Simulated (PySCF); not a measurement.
Spectrum to structure. The calculation used TDDFT PBE0/def2-SVPD, vertical, gas phase, core orbitals frozen in the response (PySCF 2.14.0, density-fitted response routines). Geometries: GFN2-xTB, one conformer each.

```json
{"state": "S1", "λ (nm)": "182.3", "f": "0.015"}
{"state": "S2", "λ (nm)": "173.8", "f": "0.0082"}
{"state": "S3", "λ (nm)": "170.3", "f": "0.050"}
{"state": "S4", "λ (nm)": "166.5", "f": "0.027"}
{"state": "S5", "λ (nm)": "165.2", "f": "0.028"}
{"state": "S6", "λ (nm)": "161.4", "f": "0.0018"}
```

Orbital energies (eV): HOMO-3 -8.77, HOMO-2 -8.26, HOMO-1 -7.59, HOMO -7.08, LUMO 0.72, LUMO+1 1.14, LUMO+2 1.35.

Problem. Which candidate is it? All have the formula C7H12O.
A. `C/C=C/C=C/OCC`
B. `CCC[C@H]1C=CCO1`
C. `CC(=O)C(C)=C(C)C`
D. `CC[C@@]12C[C@@H]1[C@@H]2OC`

Solution. D. Its S1, at 6.80 eV, is the highest among the candidates; the nearest of the others has S1 at 5.97 eV. S1 is HOMO→LUMO (95%). Löwdin shares by element: HOMO carbon 49% or more, oxygen 23% (atoms not listed hold the other 28%); LUMO carbon 37% or more, hydrogen 6% or more (atoms not listed hold the other 57%). At the same level the other candidates give, for their lowest levels:
- `C/C=C/C=C/OCC`: 224 nm (f 0.883); 220 nm (f 0.005); 212 nm (f 0.001); 206 nm (f 0.002); 190 nm (f 0.014); T1 3.18 eV; HOMO -5.79, LUMO -0.05 eV
- `CCC[C@H]1C=CCO1`: 208 nm (f 0.092); 192 nm (f 0.002); 175 nm (f 0.018); 173 nm (f 0.000); 170 nm (f 0.035); T1 4.32 eV; HOMO -6.77, LUMO 0.28 eV
- `CC(=O)C(C)=C(C)C`: 324 nm (f 0.001); 236 nm (f 0.272); 195 nm (f 0.009); 190 nm (f 0.007); 183 nm (f 0.003); T1 3.24 eV; HOMO -6.88, LUMO -1.14 eV

The values belong to the conformer `[CH3:1][CH2:2][C@@:3]12[CH2:4][C@@H:5]1[C@@H:6]2[O:7][CH3:8]`: C1–C2–C3–C4 95°, C5–C6–O7–C8 -144°.
Triplets come from the Tamm–Dancoff approximation.

Without π bonds the low states may be Rydberg-like; a valence basis with one diffuse set may place them up to an eV too high.

Run times: 4 timed runs behind this (TDDFT PBE0/def2-SVPD; inputs of 20 atoms) took 40 s to 1.9 min of wall time each, on one thread of various AMD EPYC, Arm Neoverse and Intel Xeon processors. The hosts were shared with other jobs, which can slow a run.
